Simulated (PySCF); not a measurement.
Unrelated species, one level of theory. Computed, not measured: PySCF, TDDFT wB97X-D/def2-SVPD, vertical, gas phase, core orbitals frozen in the response. Geometries: GFN2-xTB; one conformer of each isolated species. Triplets are in the Tamm–Dancoff approximation. 'Strongest' means the level of largest summed f among the lowest 8 singlets; it needn't be the same kind of state in each.

Question: Rank by computed lowest triplet energy, lowest first.
A. `CC(=C=S)C(F)(F)F`
B. `CC(F)F`
C. `CCCC#CC=O`
D. `C(=O)O/C=C\F`
E. `Fc1pcpc(C)p1`

Answer: A (2.08 eV), E (2.59 eV), C (3.40 eV), D (4.37 eV), B (9.41 eV).

| SMILES | T1 (eV) | strongest (eV) | f (S1) | S1 (eV) | HOMO (eV) | S1 mainly |
| --- | --- | --- | --- | --- | --- | --- |
| CC(=C=S)C(F)(F)F | 2.08 | 7.05 | 0.000 | 2.39 | -8.80 | H→L (99%) |
| Cc1pcpc(F)p1 | 2.59 | 4.90 | 0.013 | 3.64 | -9.02 | H→L (68%) |
| CCCC#CC=O | 3.40 | 8.24 | 0.000 | 3.95 | -9.83 | H→L (96%) |
| O=CO/C=C\F | 4.37 | 6.53 | 0.002 | 5.89 | -9.54 | H-1→L (86%) |
| CC(F)F | 9.41 | 11.28 | 0.019 | 9.67 | -11.71 | H→L (86%) |

H and L stand for HOMO and LUMO.

- `CC(=C=S)C(F)(F)F`: Löwdin shares by element: HOMO carbon 49% or more, sulfur 43%; LUMO carbon 51% or more, sulfur 42%.
- `Cc1pcpc(F)p1`: Löwdin shares by element: HOMO phosphorus 37% or more, carbon 36% or more (atoms not listed hold the other 27%); LUMO phosphorus 40% or more, carbon 36% or more (atoms not listed hold the other 24%).
- `CCCC#CC=O`: Löwdin shares by element: HOMO oxygen 68%, carbon 22% or more, hydrogen 8% or more; LUMO carbon 61% or more, oxygen 27%.
- `O=CO/C=C\F`: S1 has the pattern of n→π* at C=O.
- `CC(F)F`: Löwdin shares by element: HOMO fluorine 46%, carbon 38% (atoms not listed hold the other 16%); LUMO carbon 53%, hydrogen 22% or more (atoms not listed hold the other 25%).

Run times: 5 timed runs behind this (TDDFT wB97X-D/def2-SVPD; inputs of 8 to 15 atoms) took 6.5 to 51 s of wall time each (median 40 s), on one thread of Arm Neoverse V1 or Intel Xeon Platinum 8259CL (where recorded). Some hosts were shared with other jobs, which can slow a run.
